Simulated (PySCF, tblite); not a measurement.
Isomers of C6H14OP2, one GFN2-xTB conformer each. Single-point energies are computed at PBE0/pcSseg-1 (PySCF, gas phase, no added dispersion term), electronic only.

Question: Rank them by PBE0/pcSseg-1 energy, lowest first (kJ/mol).
A. `[CH3:1][P:2]([CH3:3])[P:4]1[CH2:5][CH2:6][O:7][CH2:8][CH2:9]1` with C1–P2–P4–C5 -178°, P2–P4–C5–C6 154°, P4–C5–C6–O7 -65°, C5–C6–O7–C8 66°, C6–O7–C8–C9 -66°
B. `[CH2:1]=[C:2]([CH3:3])[P@:4]([CH3:5])(=[O:6])[P:7]([CH3:8])[CH3:9]` with C1–C2–P4–C5 125°, C2–P4–P7–C8 169°
C. `[CH3:1][O:2][CH2:3][CH2:4][P:5]([PH2:6])[CH:7]1[CH2:8][CH2:9]1` with C1–O2–C3–C4 -175°, O2–C3–C4–P5 45°, C3–C4–P5–P6 166°, C4–P5–P6–H -74° and -165°, C4–P5–C7–C8 -132°
D. `[CH3:1][P:2]([CH3:3])[P:4]([CH2:5][OH:6])[CH:7]1[CH2:8][CH2:9]1` with C1–P2–P4–C5 -85°, P2–P4–C5–O6 -51°, P4–C5–O6–H 60°, P2–P4–C7–C8 -98°
E. `[CH2:1]=[P:2]1([CH2:3][PH2:4])[CH2:5][CH2:6][O:7][CH2:8][CH2:9]1` with C1–P2–C3–P4 -167°, P2–C3–P4–H 80° and 172°, C1–P2–C5–C6 -149°, P2–C5–C6–O7 52°, C5–C6–O7–C8 -71°, C6–O7–C8–C9 72°
F. `[PH2:1][CH2:2][CH2:3][P:4]1[CH2:5][CH2:6][O:7][CH2:8][CH2:9]1` with H–P1–C2–C3 -168° and -75°, P1–C2–C3–P4 180°, C2–C3–P4–C5 78°, C3–P4–C5–C6 155°, P4–C5–C6–O7 -65°, C5–C6–O7–C8 66°, C6–O7–C8–C9 -66°
G. `[CH3:1][P:2]([CH3:3])[P@@:4]([CH3:5])(=[O:6])[CH:7]1[CH2:8][CH2:9]1` with C1–P2–P4–C5 -176°, P2–P4–C7–C8 -166°
H. `[CH2:1]=[CH:2][P:3]([CH2:4][OH:5])[CH2:6][CH2:7][CH2:8][PH2:9]` with C1–C2–P3–C4 -46°, C2–P3–C4–O5 -49°, P3–C4–O5–H 60°, C2–P3–C6–C7 -178°, P3–C6–C7–C8 174°
I. `[CH3:1][CH2:2][P:3]1(=[O:4])[CH2:5][CH2:6][PH:7][CH2:8][CH2:9]1` with C1–C2–P3–O4 180°, C2–P3–C5–C6 -178°, P3–C5–C6–P7 67°, C5–C6–P7–C8 -57°, C6–P7–C8–C9 58°
J. `[CH2:1]=[C:2]([CH3:3])[P@:4](=[O:5])([CH2:6][CH3:7])[CH2:8][PH2:9]` with C1–C2–P4–O5 -7°, C2–P4–C6–C7 69°, C2–P4–C8–P9 171°, P4–C8–P9–H 61° and 154°

Answer: I (0.0), B (51.9), G (61.2), A (88.0), J (100.9), F (146.4), D (165.4), H (226.4), C (238.9), E (305.3).

As drawn, the lowest has a P=O bond, which the highest lacks. Neighbours about 10 kJ/mol apart or less (C=C(C)[P@](C)(=O)P(C)C and CP(C)[P@@](C)(=O)C1CC1) can change places with a better method, another conformer or zero-point energy. GFN2-xTB itself gives, in the same order: 0.0, 74.0, 63.5, 137.6, 105.0, 193.3, 233.0, 322.5, 231.6, 341.5. Both levels put the same isomer lowest; measured from each level's own lowest isomer, the values differ by up to 96.1 kJ/mol (C=CP(CO)CCCP: 322.5 against 226.4).

Which frontier levels, dipoles and rotational constants go with these structures?

```json
{"SMILES": "CCP1(=O)CCPCC1", "HOMO (eV, PBE0/pcSseg-1)": "-6.94", "LUMO (eV)": "0.78", "dipole (D)": "4.01", "A, B, C (MHz)": "1919, 794.4, 792.6"}
{"SMILES": "C=C(C)[P@](C)(=O)P(C)C", "HOMO (eV, PBE0/pcSseg-1)": "-6.69", "LUMO (eV)": "-0.47", "dipole (D)": "2.58", "A, B, C (MHz)": "1558, 945.5, 856.3"}
{"SMILES": "CP(C)[P@@](C)(=O)C1CC1", "HOMO (eV, PBE0/pcSseg-1)": "-6.70", "LUMO (eV)": "0.50", "dipole (D)": "2.28", "A, B, C (MHz)": "1796, 916.7, 757.8"}
{"SMILES": "CP(C)P1CCOCC1", "HOMO (eV, PBE0/pcSseg-1)": "-6.17", "LUMO (eV)": "0.17", "dipole (D)": "1.37", "A, B, C (MHz)": "2403, 724.8, 613.5"}
{"SMILES": "C=C(C)[P@](=O)(CC)CP", "HOMO (eV, PBE0/pcSseg-1)": "-7.39", "LUMO (eV)": "-0.43", "dipole (D)": "3.71", "A, B, C (MHz)": "1529, 816.0, 721.3"}
{"SMILES": "PCCP1CCOCC1", "HOMO (eV, PBE0/pcSseg-1)": "-6.76", "LUMO (eV)": "0.38", "dipole (D)": "0.94", "A, B, C (MHz)": "3089, 469.3, 440.5"}
{"SMILES": "CP(C)P(CO)C1CC1", "HOMO (eV, PBE0/pcSseg-1)": "-6.26", "LUMO (eV)": "0.25", "dipole (D)": "1.64", "A, B, C (MHz)": "1457, 959.9, 683.7"}
{"SMILES": "C=CP(CO)CCCP", "HOMO (eV, PBE0/pcSseg-1)": "-6.58", "LUMO (eV)": "-0.53", "dipole (D)": "2.26", "A, B, C (MHz)": "2684, 412.2, 389.8"}
{"SMILES": "COCCP(P)C1CC1", "HOMO (eV, PBE0/pcSseg-1)": "-6.01", "LUMO (eV)": "0.64", "dipole (D)": "2.16", "A, B, C (MHz)": "1747, 753.8, 603.2"}
{"SMILES": "C=P1(CP)CCOCC1", "HOMO (eV, PBE0/pcSseg-1)": "-5.28", "LUMO (eV)": "0.23", "dipole (D)": "3.01", "A, B, C (MHz)": "1302, 1085, 805.9"}
```

What happens when harmonic zero-point energies from GFN2-xTB frequencies are added?

| SMILES | ZPE (kJ/mol) | electronic (kJ/mol) | with ZPE (kJ/mol) |
| --- | --- | --- | --- |
| CCP1(=O)CCPCC1 | 495.8 | 0.0 | 0.0 |
| C=C(C)[P@](C)(=O)P(C)C | 486.2 | 51.9 | 42.3 |
| CP(C)[P@@](C)(=O)C1CC1 | 491.0 | 61.2 | 56.5 |
| CP(C)P1CCOCC1 | 498.6 | 88.0 | 90.8 |
| C=C(C)[P@](=O)(CC)CP | 481.4 | 100.9 | 86.4 |
| PCCP1CCOCC1 | 491.8 | 146.4 | 142.3 |
| CP(C)P(CO)C1CC1 | 492.0 | 165.4 | 161.6 |
| C=CP(CO)CCCP | 481.6 | 226.4 | 212.1 |
| COCCP(P)C1CC1 | 488.1 | 238.9 | 231.1 |
| C=P1(CP)CCOCC1 | 480.5 | 305.3 | 290.0 |

The zero-point energies span 18.1 kJ/mol. The lowest isomer stays, but the order above it changes.

Wall times with 23 atoms in the input, where recorded: PBE0/pcSseg-1 NMR shielding in PySCF (10 runs), 42 s to 2.8 min each. They ran on one thread of Arm Neoverse V1 or Arm Neoverse V2 (where recorded). Some hosts were shared, so the times are rough.
